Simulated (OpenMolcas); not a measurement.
Pa4+ among 6 point charges of -1 e arranged as a tetragonal octahedron (D4h). The axial distance is 1.02 times the equatorial one, R.

| Quantity | Value |
| --- | --- |
| Program | OpenMolcas |
| Method | CASSCF |
| Basis | ANO-RCC-VDZP [8s7p5d3f1g] |
| Scalar Hamiltonian | DKH2, point nucleus |
| Active space | 1 electron in 7 orbitals (5f) |
| State averaging | 2S+1 = 2 odd, 7 roots |
| Spin-orbit coupling | state interaction with AMFI integrals over the reference wave functions |

All point charges move together. At R = 2.95 Å the width of the lowest J multiplet is 396 cm-1, and at R = 3.18 Å it is 279 cm-1.

**Question.** A third run gives 524 cm-1. What distance was it run at?

**Answer.** With a power law R^-n the two known points give n = -ln(279 / 396) / ln(3.18 / 2.95) = 4.66. Then R = 2.95 × (396 / 524)^(1/4.66) = 2.778 Å. The run was at 2.78 Å, so the estimate is off by -0.002 Å.

This is an electrostatic model: the charges have no orbitals. No measured value stands beside these numbers.

Time and hardware: 3 timed runs behind this took 2.3 to 2.7 s of wall time each, on one thread of Arm Neoverse V1 (where recorded). Launch command: `OMP_NUM_THREADS=1 MOLCAS_MEM=2252 MOLCAS_PROJECT=a pymolcas a.inp > a.log`. Some hosts were shared, so the times are rough.
